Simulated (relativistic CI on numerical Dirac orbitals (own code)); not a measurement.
Pa3+: 6p photoemission

Computed with this model: Dirac-Coulomb-Breit CI, separate exchange-only KLI orbitals for each configuration, model QED, multiplet model of photoemission in the sudden approximation, unscaled Slater integrals; configurations [Rn] 5f2 → [Xe] 4f14 5d10 5f2 6s2 6p5; 300 K; Lorentzian 0.8 eV and Gaussian 0.5 eV FWHM. Energies are those of the free ion, without screening or charge transfer. The energies are binding energies and can lie tens of eV above those of solids. S is read from ⟨S²⟩ = S(S + 1).

Computed curve for free ion, scaled to 100 at the maximum (points under 2 are left out and the grid is thinned):

Energy (eV), Intensity and a bar:
```
     41.7        2.0 
     42.2        2.7 
     42.6        3.4 
     43.1        5.0 #
     43.5        7.5 ##
     44.0       15.3 ####
     44.5       36.0 ##########
     44.9       49.6 ###############
     45.4       53.0 ################
     45.8       73.3 ######################
     46.3      100.0 ##############################
     46.7       75.7 #######################
     47.2       42.6 ############
     47.7       30.4 #########
     48.1       19.7 #####
     48.6       14.7 ####
     49.0       11.9 ###
     49.5        8.0 ##
     50.0        5.2 #
     50.4        3.7 #
     50.9        2.8 
     51.3        2.5 
     51.8        2.4 
     52.3        2.6 
     52.7        3.0 
     53.2        4.0 #
     53.6        5.7 #
     54.1       11.4 ###
     54.6       30.8 #########
     55.0       49.8 ###############
     55.5       30.9 #########
     55.9       17.8 #####
     56.4       16.4 ####
     56.8       24.3 #######
     57.3       34.7 ##########
     57.8       21.3 ######
     58.2       10.7 ###
     58.7        4.9 #
     59.1        3.2 
     59.6        2.1
```

The ground state has S = 0.95, and the centroid lies at 49.44 eV.
